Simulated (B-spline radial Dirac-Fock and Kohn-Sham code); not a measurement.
M4 emission of Mt

System: atomic meitnerium, [Rn] 5f14 6d7 7s2 (predicted ground configuration).

These are calculated numbers from a radial B-spline solver; the model is independent-particle rates on relativistic LDA orbitals of the hole state (multipoles up to L = 3, Coulomb Auger matrix elements, transition energies from Dirac-Fock).

| line | multipole | energy (eV) | rate (s⁻¹) | share (%) |
| --- | --- | --- | --- | --- |
| Mζ2 (M4-N2) | E1 | 3624.6 | 3.42e+13 | 4.05 |
| M4-N3 | E1 | 4254.2 | 2.27e+12 | 0.269 |
| Mβ (M4-N6) | E1 | 5212.6 | 6.88e+14 | 81.5 |
| M4-O2 | E1 | 5527.7 | 8.81e+12 | 1.04 |
| M4-O3 | E1 | 5700.8 | 6.01e+11 | 0.0711 |
| M4-P2 | E1 | 6036.5 | 1.80e+12 | 0.213 |
| M4-O6 | E1 | 6063.6 | 1.08e+14 | 12.8 |

The listed lines hold 99.9 % of the radiative rate. The radiative width is 0.556 eV in the length form and 0.560 eV in the velocity form; the two differ because the transition energies are not eigenvalue differences of the potential that gave the orbitals.
